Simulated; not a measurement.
Results of a calculation; reference values are marked as such.
Valence configurations of Bk+ (all share [Rn]). Level of theory: Dirac Kohn-Sham, LDA (Slater exchange, Perdew-Wang correlation), spin-unpolarised, spherical densities, point nucleus; open shells are shared between the two j in proportion to 2j + 1 (a radial shooting solver on a logarithmic mesh with Libxc functionals). Order these by energy: 5f9 6d1; 5f9 7s1; 5f6 6d3 7p1; 5f10; 5f9 7p1; 5f7 7s1 7p2; 5f7 6d2 7p1; 5f7 6d2 7s1; 5f8 7s1 7p1; 5f8 7s2.

Answer. From the lowest, in eV above it: 5f9 7s1 0.000; 5f10 0.930; 5f8 7s2 2.485; 5f9 6d1 2.763; 5f9 7p1 4.243; 5f8 7s1 7p1 7.323; 5f7 6d2 7s1 12.053; 5f7 6d2 7p1 16.980; 5f7 7s1 7p2 20.245; 5f6 6d3 7p1 27.739. NIST lists [Rn] 5f9 7s1 as the ground configuration; this level of theory agrees among the configurations tried. The energies are those of spherical spin-averaged densities, not of single terms.

Run times: 10 timed runs behind this took 0.25 to 0.29 s of wall time each (median 0.26 s), on one thread (processor not recorded).
